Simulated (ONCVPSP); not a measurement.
Building the ONCV potential for bismuth (Bi) (PBEsol, scalar-relativistic).

- Element: Bi
- Generator: ONCVPSP 4.0.1
- Type: optimised norm-conserving Vanderbilt (ONCV)
- Functional: PBEsol
- Relativity: scalar-relativistic
- Frozen core: [Xe]
- Valence charge: 29
- Reference configuration: 4f14 5d10 6s2 6p2 (charge +1)
- Partial waves: 6s: rc 1.85 bohr, ncon 3, nbas 6, qcut 4.5 1/bohr, 2 projectors, debl 3.6 Ha; 6p: rc 2.00 bohr, ncon 4, nbas 9, qcut 4.6 1/bohr, 2 projectors, debl 3.2 Ha; 5d: rc 1.30 bohr, ncon 3, nbas 7, qcut 6.6 1/bohr, 1 projector; 4f: rc 0.50 bohr, ncon 3, nbas 8, qcut 34.3 1/bohr, local
- Local potential: the f channel
- Core correction: polynomial model core, fcfact 0.3

All-electron outer shells of the reference configuration (PBEsol, scalar-relativistic, ld1.x):

```tsv
shell	level (eV)	outermost node (bohr)	outermost maximum (bohr)
5s	-165.97	0.44	0.77
4f	-160.81	–	0.34
5p	-103.99	0.48	0.86
5d	-35.19	0.51	1.03
6s	-22.19	0.98	1.86
6p	-11.48	1.14	2.35
```

(1) Is a potential produced?

Results:

(1) No. ONCVPSP 4.0.1 stopped with "ERROR pspot: first pseudo wave function has node, program will stop": the optimised pseudo-wave of the first projector has a node, so the radial equation cannot be inverted for a potential. It happened in the s channel.

Time and hardware: the ONCVPSP run behind this lasted 0.28 s of wall time on one thread (processor not recorded).
